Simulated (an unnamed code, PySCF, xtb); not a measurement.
Stretching the B1–H3 bond in aminoborane (SMILES BN) (multiplicity 1 held, fragments rigid). Energies count from the point at 1.193 Å.
Geometry at that point (charge 0, multiplicity 1):
```xyz
6

B     -0.77598     0.04477    -0.00303
N      0.60928    -0.03515     0.00238
H     -1.41382    -0.96287    -0.03106
H     -1.29389     1.11910     0.02047
H      1.20971     0.77280     0.02532
H      1.11297    -0.90681    -0.01625
```

```tsv
level	energy at R = 3.817 Å (kcal/mol)	cost
GFN2-xTB	121.08	-
R-HF/3-21G	182.34	-
R-HF/6-31G*	181.05	-
U-HF/6-31G*	90.20	-
R-HF/cc-pVTZ	167.52	-
U-HF/cc-pVTZ	88.87	-
R-PBE/cc-pVTZ	128.06	×1
U-PBE/cc-pVTZ	106.71	-
R-BP86/6-31G*	131.08	-
R-r2SCAN/cc-pVTZ	135.82	×2
U-r2SCAN/cc-pVTZ	105.28	-
U-B3LYP/6-31G*	111.79	-
R-B3LYP/cc-pVTZ	137.81	×1
U-B3LYP/cc-pVTZ	110.13	-
R-wB97X-V/cc-pVTZ	156.94	×3
U-wB97X-V/cc-pVTZ	112.13	-
R-MP2/6-31G*	143.20	-
R-MP2/cc-pVTZ	146.46	-
U-MP2/cc-pVTZ	108.40	-
R-SCS-MP2/cc-pVTZ	142.12	-
U-SCS-MP2/cc-pVTZ	111.37	-
R-CCSD/cc-pVTZ	119.21	-
U-CCSD/cc-pVTZ	110.33	-
R-CCSD(T)/cc-pVTZ	98.47	×7
U-CCSD(T)/cc-pVTZ	110.63	-
CASSCF(2,2)/cc-pVTZ	97.53	-
SC-NEVPT2 on CASSCF(2,2)/cc-pVTZ	106.59	-
FIC-NEVPT4(SD) on CASSCF(2,2)/cc-pVTZ	109.52	-
FIC-MRCISD on CASSCF(2,2)/cc-pVTZ	108.36	-
FIC-MRCISD+Q on CASSCF(2,2)/cc-pVTZ	109.86	-
```

The rows run from 88.87 (U-HF/cc-pVTZ) to 182.34 kcal/mol (R-HF/3-21G). In cc-pVTZ the value moves R-HF 167.52, R-MP2 146.46, R-CCSD 119.21, R-CCSD(T) 98.47, a shift of -69.04 from R-HF to R-CCSD(T). At this length restricted coupled cluster fails: R-CCSD ends too high and R-CCSD(T) too low beside U-CCSD(T) (110.63) and FIC-MRCISD+Q (109.86), so neither restricted value is the bond's true energy. The 4 U-functionals in cc-pVTZ without D3 or D4 span 6.85, from U-r2SCAN to U-wB97X-V.

R- and RO- levels are restricted; in cc, def2 and unpolarised 6-31G sets they are followed outwards from rest. Unrestricted levels (U-) break spin symmetry where that is lower. Active spaces are followed from a long bond inwards. Curves can end on different states.

Correlated levels freeze the cores. Rows in 3-21G, 6-31G* carry no dispersion term and start afresh at each structure (6-31G* with six Cartesian d functions). MP2/6-31G* freezes PySCF's default core.

Doubts at one or more of the structures used: a restricted determinant that unrestricted orbitals would lower (R-HF/3-21G, R-HF/6-31G*, R-HF/cc-pVTZ, R-PBE/cc-pVTZ, R-BP86/6-31G*, R-r2SCAN/cc-pVTZ, R-B3LYP/cc-pVTZ, R-wB97X-V/cc-pVTZ, R-MP2/6-31G*, R-MP2/cc-pVTZ, R-SCS-MP2/cc-pVTZ, R-CCSD/cc-pVTZ, R-CCSD(T)/cc-pVTZ); a spin-contaminated determinant (U-HF/6-31G*, U-HF/cc-pVTZ, U-PBE/cc-pVTZ, U-r2SCAN/cc-pVTZ, U-B3LYP/6-31G*, U-B3LYP/cc-pVTZ, U-wB97X-V/cc-pVTZ, U-MP2/cc-pVTZ, U-SCS-MP2/cc-pVTZ, U-CCSD/cc-pVTZ, U-CCSD(T)/cc-pVTZ); other coupled-cluster roots lie near (R-CCSD/cc-pVTZ, R-CCSD(T)/cc-pVTZ); T1 above 0.05 (R-CCSD/cc-pVTZ, R-CCSD(T)/cc-pVTZ).

Run with the unnamed code (Gaussian basis) for Hartree–Fock, density functionals and correlated methods; PySCF for 3-21G rows, 6-31G* rows; xtb for the GFN methods. Each number belongs to the level named beside it. The GFN methods have no spin term and hold the electronic entropy of 300 K.

Costs are rough ratios of core time to R-PBE/cc-pVTZ (about 1.7 s over the structures, on one shared machine); a dash marks a level with no comparable run of its own.

The unnamed code is an electronic-structure program.
